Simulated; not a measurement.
Values are calculated unless marked as measured or tabulated.
Species: Yb3+. Configuration: [Kr] 4d10 4f13.25 5s1.75 5p6 (fractional occupations, a model configuration).

Level of theory: scalar-relativistic Kohn-Sham, r2SCAN, spin-unpolarised, spherical densities, finite nucleus; meta-GGA in the generalised Kohn-Sham scheme; Fermi nuclear charge, rms radius 5.3108 fm (a radial shooting solver on a logarithmic mesh with Libxc functionals).

Energy parts (Ry):
part                       energy
total                 -28114.9638
kinetic                30633.2953
electron-nucleus      -69045.4777
Hartree                10881.7695
exchange-correlation    -584.5508

Orbitals (lengths in bohr, moments of r in powers of bohr; r(90%) holds 90 % of the orbital's charge):
| orbital | occ. | eigenvalue (Ry) | <r^2> | r(90%) |
|---|---|---|---|---|
| 1s | 2 | -4508.808 | 0.0005301 | 0.0357 |
| 2s | 2 | -767.6899 | 0.008209 | 0.129 |
| 2p | 6 | -676.6763 | 0.006716 | 0.121 |
| 3s | 2 | -175.5925 | 0.05356 | 0.317 |
| 3p | 6 | -148.0205 | 0.05412 | 0.323 |
| 3d | 10 | -114.4107 | 0.04512 | 0.305 |
| 4s | 2 | -36.86294 | 0.2687 | 0.700 |
| 4p | 6 | -27.76876 | 0.3051 | 0.753 |
| 4d | 10 | -15.73858 | 0.3632 | 0.840 |
| 4f | 13.25 | -2.58594 | 0.7083 | 1.26 |
| 5s | 1.75 | -6.40176 | 1.595 | 1.72 |
| 5p | 6 | -4.25736 | 2.179 | 2.03 |
| 5d | 0 | -1.79435 | 4.714 | 3.07 |
| 6s | 0 | -1.67785 | 9.619 | 4.19 |

The highest occupied level is 4f at -35.184 eV. The electron density at the nucleus is 1.085e+06 e/bohr^3 (large components only). Summed over all electrons, <r^2> = 32.19 bohr^2, which gives a Langevin (diamagnetic) susceptibility term of -25.5 x 10^-6 cm^3/mol.

Cost: the calculation behind this needed 0.14 s of wall time on one thread of Arm Neoverse V2. The host was shared with other jobs.
